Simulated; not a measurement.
All-electron atom: P3+ in [Ne] 3s2 (the NIST ground configuration).

Method: non-relativistic Kohn-Sham, r2SCAN, spin-polarised, spherical densities, point nucleus; meta-GGA in the generalised Kohn-Sham scheme; computed with a radial shooting solver on a logarithmic mesh with Libxc functionals.

Energy parts (eV):
| part | energy |
|---|---|
| total | -9224.931 |
| kinetic | 9214.104 |
| electron-nucleus | -21506.854 |
| Hartree | 3668.972 |
| exchange-correlation | -601.152 |

Orbitals (lengths in bohr, moments of r in powers of bohr; r(max) is where P^2 peaks):
\begin{tabular}{lrrrr}
orbital & occ. & eigenvalue (eV) & r(max) & <r^2> \\ \hline
1s & 2 & -2129.894 & 0.06805 & 0.01454 \\
2s & 2 & -215.8886 & 0.4193 & 0.3196 \\
2p & 6 & -165.4443 & 0.3546 & 0.2917 \\
3s & 2 & -45.7099 & 1.483 & 3.229 \\
3p & 0 & -35.0414 & 1.607 & 3.873 \\
3d & 0 & -20.4565 & 1.818 & 5.233 \\
\end{tabular}

The highest occupied level is 3s at -45.710 eV. Virial ratio -V/T = 2.00118.

Run time: the run behind this needed 0.1 s of wall time on one thread (processor not recorded).
